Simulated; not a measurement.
Input (B3LYP-D3(BJ)/def2-TZVP):

Input:
```yaml
crystal:
  periodic: [false, false, false]
  atoms:
    - {symbol: C, position_ang: [-0.26627051, -1.20295376, -0.87795573]}
    - {symbol: C, position_ang: [-0.24227002, -0.17747728, 0.18374726]}
    - {symbol: C, position_ang: [-1.08171793, 1.04809435, -0.28350631]}
    - {symbol: C, position_ang: [-0.85394225, -0.72208632, 1.48213722]}
    - {symbol: O, position_ang: [1.06282945, 0.26987992, 0.56075071]}
    - {symbol: C, position_ang: [1.99632543, 0.52384903, -0.45499114]}
    - {symbol: H, position_ang: [-1.07401393, -1.90627700, -0.90589964]}
    - {symbol: H, position_ang: [0.40670216, -1.16859583, -1.71070190]}
    - {symbol: H, position_ang: [-0.68005526, 1.45820625, -1.20660700]}
    - {symbol: H, position_ang: [-2.11102609, 0.74850488, -0.45561646]}
    - {symbol: H, position_ang: [-1.04993829, 1.81268731, 0.48856261]}
    - {symbol: H, position_ang: [-1.88912100, -1.00845008, 1.32352905]}
    - {symbol: H, position_ang: [-0.80267340, 0.04210057, 2.25211120]}
    - {symbol: H, position_ang: [-0.28806627, -1.58709089, 1.81631839]}
    - {symbol: H, position_ang: [2.38931733, -0.40249346, -0.89041813]}
    - {symbol: H, position_ang: [1.58538145, 1.14888128, -1.25472258]}
    - {symbol: H, position_ang: [2.81490339, 1.05947629, 0.02537877]}
basis:
  gaussian:
    orbitals: def2-TZVP
hamiltonian:
  xc: b3lyp
  dispersion: d3bj
magnetization: {spin_polarized: true, initial_magnetization: 1}
relax: {f_tol: 0.002, max_steps: 150}
```

Output:

```
Functional definition: B3LYP
integrals: 0.20 GiB planned
1535 factors; their error is unknown
0.36 GiB of the device are held for the grids
1.51 GiB of device memory are held for the factors and their scratch space
mean field: 1.83 GiB planned
mean field evaluation 1: about -7398.8075 eV, gradient 5.5e1 eV
mean field evaluation 2: about -7390.7826 eV, gradient 6.7e1 eV
mean field evaluation 4: about -7412.6162 eV, gradient 4.4e0 eV
mean field evaluation 8: about -7412.6816 eV, gradient 5.8e-2 eV
mean field evaluation 16: about -7412.6461 eV, gradient 7.1e-4 eV
mean field -7412.64609870 eV, -272.4097196554 hartree, gradient 8.4e-5 eV, S^2 0.753815; 0 other end points of the search recorded, 0 dependent functions left out
the calculation of the forces begins
reference -7412.64640972 eV, -272.4097310850 hartree; 25, 24 occupied and 227, 228 virtual orbitals, 1535 factors
relax step   1: F+E_penalty+E_count = -7413.25637789 eV  Δ(F+E_penalty+E_count) = +0.000e0 eV  max|allowed force component| = 6.350e-1 eV/Å  Δτ_max = 0.0000 Å  (32 SCF iters, accepted)
these checks for a lower state are left out or cut short: starts, cluster_reference, orbital_swaps, neighbouring_geometries, increment
integrals: 0.20 GiB planned
1535 factors; their error is unknown
0.36 GiB of the device are held for the grids
1.51 GiB of device memory are held for the factors and their scratch space
mean field: 1.83 GiB planned
mean field -7412.66632554 eV, -272.4104629778 hartree, gradient 2.4e-5 eV, S^2 0.753829; 0 other end points of the search recorded, 0 dependent functions left out
the calculation of the forces begins
reference -7412.66663660 eV, -272.4104744093 hartree; 25, 24 occupied and 227, 228 virtual orbitals, 1535 factors
relax step   2: F+E_penalty+E_count = -7413.27564351 eV  Δ(F+E_penalty+E_count) = -1.927e-2 eV  max|allowed force component| = 2.815e-1 eV/Å  Δτ_max = 0.0544 Å  (35 SCF iters, accepted)
these checks for a lower state are left out or cut short: starts, cluster_reference, orbital_swaps, neighbouring_geometries, increment
integrals: 0.20 GiB planned
1535 factors; their error is unknown
0.36 GiB of the device are held for the grids
1.51 GiB of device memory are held for the factors and their scratch space
mean field: 1.83 GiB planned
mean field evaluation 32: about -7412.6736 eV, gradient 2.6e-5 eV
mean field -7412.67357890 eV, -272.4107295340 hartree, gradient 2.6e-5 eV, S^2 0.753848; 0 other end points of the search recorded, 0 dependent functions left out
the calculation of the forces begins
reference -7412.67389073 eV, -272.4107409934 hartree; 25, 24 occupied and 227, 228 virtual orbitals, 1535 factors
relax step   3: F+E_penalty+E_count = -7413.28204041 eV  Δ(F+E_penalty+E_count) = -6.397e-3 eV  max|allowed force component| = 7.442e-2 eV/Å  Δτ_max = 0.0590 Å  (34 SCF iters, accepted)
these checks for a lower state are left out or cut short: starts, cluster_reference, orbital_swaps, neighbouring_geometries, increment
integrals: 0.20 GiB planned
1535 factors; their error is unknown
0.36 GiB of the device are held for the grids
1.51 GiB of device memory are held for the factors and their scratch space
mean field: 1.83 GiB planned
mean field -7412.67347299 eV, -272.4107256419 hartree, gradient 1.2e-5 eV, S^2 0.753844; 0 other end points of the search recorded, 0 dependent functions left out
the calculation of the forces begins
reference -7412.67378502 eV, -272.4107371086 hartree; 25, 24 occupied and 227, 228 virtual orbitals, 1535 factors
relax step   4: F+E_penalty+E_count = -7413.28304715 eV  Δ(F+E_penalty+E_count) = -1.007e-3 eV  max|allowed force component| = 1.482e-1 eV/Å  Δτ_max = 0.0920 Å  (35 SCF iters, accepted)
these checks for a lower state are left out or cut short: starts, cluster_reference, orbital_swaps, neighbouring_geometries, increment
integrals: 0.20 GiB planned
1535 factors; their error is unknown
[...]
the calculation of the forces begins
reference -7412.74448451 eV, -272.4133352669 hartree; 25, 24 occupied and 227, 228 virtual orbitals, 1535 factors
relax step  23: F+E_penalty+E_count = -7413.35349672 eV  Δ(F+E_penalty+E_count) = -9.449e-4 eV  max|allowed force component| = 1.195e-1 eV/Å  Δτ_max = 0.0471 Å  (33 SCF iters, accepted)
these checks for a lower state are left out or cut short: starts, cluster_reference, orbital_swaps, neighbouring_geometries, increment
integrals: 0.20 GiB planned
1535 factors; their error is unknown
0.35 GiB of the device are held for the grids
1.51 GiB of device memory are held for the factors and their scratch space
mean field: 1.83 GiB planned
mean field -7412.74536362 eV, -272.4133675737 hartree, gradient 1.3e-5 eV, S^2 0.753902; 0 other end points of the search recorded, 0 dependent functions left out
the calculation of the forces begins
reference -7412.74567546 eV, -272.4133790336 hartree; 25, 24 occupied and 227, 228 virtual orbitals, 1535 factors
relax step  24: F+E_penalty+E_count = -7413.35500202 eV  Δ(F+E_penalty+E_count) = -1.505e-3 eV  max|allowed force component| = 2.445e-2 eV/Å  Δτ_max = 0.0724 Å  (34 SCF iters, accepted)
these checks for a lower state are left out or cut short: starts, cluster_reference, orbital_swaps, neighbouring_geometries, increment
integrals: 0.20 GiB planned
1535 factors; their error is unknown
0.35 GiB of the device are held for the grids
1.51 GiB of device memory are held for the factors and their scratch space
mean field: 1.83 GiB planned
mean field evaluation 192: about -7412.7455 eV, gradient 6.8e-3 eV
mean field -7412.74550764 eV, -272.4133728665 hartree, gradient 1.3e-5 eV, S^2 0.753908; 0 other end points of the search recorded, 0 dependent functions left out
the calculation of the forces begins
reference -7412.74581976 eV, -272.4133843368 hartree; 25, 24 occupied and 227, 228 virtual orbitals, 1535 factors
relax step  25: F+E_penalty+E_count = -7413.35524474 eV  Δ(F+E_penalty+E_count) = -2.427e-4 eV  max|allowed force component| = 1.009e-1 eV/Å  Δτ_max = 0.0874 Å  (34 SCF iters, accepted)
these checks for a lower state are left out or cut short: starts, cluster_reference, orbital_swaps, neighbouring_geometries, increment
integrals: 0.20 GiB planned
1535 factors; their error is unknown
0.35 GiB of the device are held for the grids
1.51 GiB of device memory are held for the factors and their scratch space
mean field: 1.83 GiB planned
mean field -7412.74585967 eV, -272.4133858032 hartree, gradient 1.5e-5 eV, S^2 0.753886; 0 other end points of the search recorded, 0 dependent functions left out
the calculation of the forces begins
reference -7412.74617171 eV, -272.4133972704 hartree; 25, 24 occupied and 227, 228 virtual orbitals, 1535 factors
relax step  26: F+E_penalty+E_count = -7413.35557308 eV  Δ(F+E_penalty+E_count) = -3.283e-4 eV  max|allowed force component| = 2.958e-2 eV/Å  Δτ_max = 0.0141 Å  (35 SCF iters, accepted)
these checks for a lower state are left out or cut short: starts, cluster_reference, orbital_swaps, neighbouring_geometries, increment
integrals: 0.20 GiB planned
1535 factors; their error is unknown
0.35 GiB of the device are held for the grids
1.51 GiB of device memory are held for the factors and their scratch space
mean field: 1.82 GiB planned
mean field -7412.74589698 eV, -272.4133871743 hartree, gradient 1.5e-5 eV, S^2 0.753881; 0 other end points of the search recorded, 0 dependent functions left out
the calculation of the forces begins
reference -7412.74620906 eV, -272.4133986430 hartree; 25, 24 occupied and 227, 228 virtual orbitals, 1535 factors
relax step  27: F+E_penalty+E_count = -7413.35566970 eV  Δ(F+E_penalty+E_count) = -9.662e-5 eV  max|allowed force component| = 4.475e-3 eV/Å  Δτ_max = 0.0123 Å  (35 SCF iters, accepted)
these checks for a lower state are left out or cut short: starts, cluster_reference, orbital_swaps, neighbouring_geometries, increment
integrals: 0.20 GiB planned
1535 factors; their error is unknown
0.35 GiB of the device are held for the grids
1.51 GiB of device memory are held for the factors and their scratch space
mean field: 1.82 GiB planned
mean field -7412.74579090 eV, -272.4133832759 hartree, gradient 1.5e-5 eV, S^2 0.753880; 0 other end points of the search recorded, 0 dependent functions left out
the calculation of the forces begins
reference -7412.74610305 eV, -272.4133947472 hartree; 25, 24 occupied and 227, 228 virtual orbitals, 1535 factors
relax step  28: F+E_penalty+E_count = -7413.35552078 eV  Δ(F+E_penalty+E_count) = +1.489e-4 eV  max|allowed force component| = 5.031e-2 eV/Å  Δτ_max = 0.0107 Å  (35 SCF iters, rejected (line search))
these checks for a lower state are left out or cut short: starts, cluster_reference, orbital_swaps, neighbouring_geometries, increment
integrals: 0.20 GiB planned
1535 factors; their error is unknown
0.35 GiB of the device are held for the grids
1.51 GiB of device memory are held for the factors and their scratch space
mean field: 1.83 GiB planned
mean field -7412.74591891 eV, -272.4133879803 hartree, gradient 1.5e-5 eV, S^2 0.753880; 0 other end points of the search recorded, 0 dependent functions left out
the calculation of the forces begins
reference -7412.74623102 eV, -272.4133994500 hartree; 25, 24 occupied and 227, 228 virtual orbitals, 1535 factors
relax step  29: F+E_penalty+E_count = -7413.35568451 eV  Δ(F+E_penalty+E_count) = -1.481e-5 eV  max|allowed force component| = 1.522e-3 eV/Å  Δτ_max = 0.0052 Å  (35 SCF iters, accepted)
these checks for a lower state are left out or cut short: starts, cluster_reference, orbital_swaps, neighbouring_geometries, increment
integrals: 0.20 GiB planned
1535 factors; their error is unknown
0.35 GiB of the device are held for the grids
1.51 GiB of device memory are held for the factors and their scratch space
mean field: 1.82 GiB planned
mean field evaluation 224: about -7412.7848 eV, gradient 2.0e-3 eV
mean field -7412.74590979 eV, -272.4133876451 hartree, gradient 1.5e-5 eV, S^2 0.753878; 0 other end points of the search recorded, 0 dependent functions left out
the calculation of the forces begins
reference -7412.74622197 eV, -272.4133991175 hartree; 25, 24 occupied and 227, 228 virtual orbitals, 1535 factors
relax step  30: F+E_penalty+E_count = -7413.35569821 eV  Δ(F+E_penalty+E_count) = -1.370e-5 eV  max|allowed force component| = 3.717e-3 eV/Å  Δτ_max = 0.0139 Å  (34 SCF iters, accepted)
these checks for a lower state are left out or cut short: starts, cluster_reference, orbital_swaps, neighbouring_geometries, increment
integrals: 0.20 GiB planned
1535 factors; their error is unknown
0.35 GiB of the device are held for the grids
1.51 GiB of device memory are held for the factors and their scratch space
mean field: 1.83 GiB planned
mean field -7412.74590017 eV, -272.4133872916 hartree, gradient 1.5e-5 eV, S^2 0.753878; 0 other end points of the search recorded, 0 dependent functions left out
the calculation of the forces begins
reference -7412.74621236 eV, -272.4133987645 hartree; 25, 24 occupied and 227, 228 virtual orbitals, 1535 factors
relax step  31: F+E_penalty+E_count = -7413.35569953 eV  Δ(F+E_penalty+E_count) = -1.314e-6 eV  max|allowed force component| = 1.085e-3 eV/Å  Δτ_max = 0.0024 Å  (35 SCF iters, accepted)
integrals: 0.20 GiB planned
1535 factors; their error is unknown
0.35 GiB of the device are held for the grids
1.51 GiB of device memory are held for the factors and their scratch space
mean field: 1.83 GiB planned
mean field evaluation 256: about -7412.7459 eV, gradient 2.1e-3 eV
mean field -7412.74590017 eV, -272.4133872916 hartree, gradient 1.5e-5 eV, S^2 0.753878; 1 other end points of the search recorded, 0 dependent functions left out
the calculation of the forces begins
reference -7412.74621236 eV, -272.4133987645 hartree; 25, 24 occupied and 227, 228 virtual orbitals, 1535 factors
Total energy: -7413.35601172 eV, -272.4358084775 hartree
Atom 0 at    -0.257939    -1.291067    -0.857240 Å, force     0.001085    -0.000047    -0.000177 eV/Å
Atom 1 at    -0.264509    -0.198476     0.160625 Å, force     0.001022     0.000691     0.001079 eV/Å
Atom 2 at    -0.947132     1.063328    -0.377572 Å, force    -0.000599    -0.000422    -0.000241 eV/Å
Atom 3 at    -0.972298    -0.673518     1.437031 Å, force    -0.000866    -0.000111    -0.000156 eV/Å
Atom 4 at     1.077341     0.083377     0.606063 Å, force    -0.000075    -0.000623    -0.001012 eV/Å
Atom 5 at     1.974452     0.566663    -0.373439 Å, force    -0.000053     0.000168    -0.000159 eV/Å
Atom 6 at     0.397422    -2.140257    -0.716732 Å, force    -0.000686     0.000518    -0.000026 eV/Å
Atom 7 at    -0.988768    -1.323999    -1.653186 Å, force     0.000136     0.000058     0.000389 eV/Å
Atom 8 at    -0.488131     1.407089    -1.304589 Å, force     0.000062    -0.000144    -0.000008 eV/Å
Atom 9 at    -1.999005     0.859833    -0.583266 Å, force    -0.000087     0.000071    -0.000038 eV/Å
Atom 10 at    -0.886965     1.863439     0.361097 Å, force     0.000154    -0.000216     0.000110 eV/Å
Atom 11 at    -2.010521    -0.932334     1.228660 Å, force    -0.000101     0.000022     0.000175 eV/Å
Atom 12 at    -0.946221     0.119902     2.186411 Å, force     0.000023     0.000087    -0.000017 eV/Å
Atom 13 at    -0.464017    -1.548834     1.840470 Å, force     0.000182     0.000071    -0.000243 eV/Å
Atom 14 at     1.992247    -0.072266    -1.263216 Å, force    -0.000145     0.000021     0.000214 eV/Å
Atom 15 at     1.737173     1.590456    -0.682382 Å, force     0.000118    -0.000069     0.000024 eV/Å
Atom 16 at     2.963236     0.562920     0.083382 Å, force    -0.000172    -0.000074     0.000088 eV/Å
Dipole moment:    -0.112756     0.034605    -0.206115 e Å
```
